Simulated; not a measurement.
Ideal-gas functions of `B[Si](O)(F)Cl` at 600 K and 1 bar, from a frequency run at PBE0-D4/def2-TZVP.

Molar mass 112.37 g/mol, point group C1 (symmetry number 1), electronic degeneracy 1, moments of inertia 141.543, 205.42, 219.82 u Å². Harmonic wavenumbers (cm⁻¹, unscaled): 116, 137, 193, 215, 246, 306, 341, 522, 644, 661, 796, 903, 912, 968, 1167, 2610, 2704, 3907.

Use S(trans) = R[1.5 ln M + 2.5 ln T − 1.1517]; rotational temperatures θ = 24.2544 K / I; S(rot) = R[ln(√π/σ · √(T³/θAθBθC)) + 1.5]; for each mode x = 1.438777 ν̃/T, S = R[x/(eˣ − 1) − ln(1 − e⁻ˣ)] and H = RT x/(eˣ − 1); 1 cm⁻¹ = 0.0119627 kJ/mol; R = 8.31446 J/(mol·K).

By hand: the entropy, in J/(mol·K).

Translation 182.3. Rotation: θ = 0.1714, 0.1181, 0.1103 K, giving 122.4. Vibration, mode by mode: 18.98, 17.61, 14.79, 13.91, 12.82, 11.07, 10.22, 6.97, 5.48, 5.30, 4.10, 3.35, 3.29, 2.96, 2.03, 0.12, 0.10, 0.01, in all 133.1. Electronic 0.0. Sum 437.8 J/(mol·K).

By hand: H − E and G − E in kJ/mol, counted from the electronic energy.

Zero-point energy ½ × 17348 × 0.0119627 = 103.8; thermal vibration 39.9; translation, rotation and pV give 4 RT = 20.0. H − E = 163.7 kJ/mol, and G − E = 163.7 − 600 × 437.8/1000 = -99.0 kJ/mol.

Vibration gives 30 % of the entropy, 36.6 J/(mol·K) of it from the modes under 150 cm⁻¹: soft modes count most, and the harmonic formula is weakest for them. The sum counts one conformer and one mirror image; others add a mixing term.

Wall times of runs on this molecule (8 atoms): PBE0-D4/def2-TZVP vibrational analysis, 2.4 min; PBE0-D4/def2-TZVP relaxation, 3.1 min. They ran on 2 threads of Arm Neoverse V2. The hosts were shared with other jobs. The program was a development build.
